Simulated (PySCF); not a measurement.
Harmonic spectrum computed at PBE0 in the def2-TZVP basis family (core potentials from Rb on, PySCF, no spin–orbit coupling):

| symmetry | ω (cm⁻¹) | IR (km/mol) |
| --- | --- | --- |
| a' | 490 | 44.7 |
| a' | 996 | 74.9 |
| a' | 1632 | 163 |

**Question.** Which molecule gave it? In each, all ligands are bound to the one heavy central atom.
A. HThN (singlet)
B. HReN (doublet)
C. HTcN (doublet)
D. HHfN (singlet)

**Answer.** D. It has Cs symmetry with Hf–H 1.869 Å, Hf–N 1.723 Å.

Run times: 4 timed runs behind this (inputs of 3 atoms) took 20 to 38 s of wall time each, on 2 to 4 threads of Arm Neoverse V2 (where recorded). Some hosts were shared with other jobs, which can slow a run.
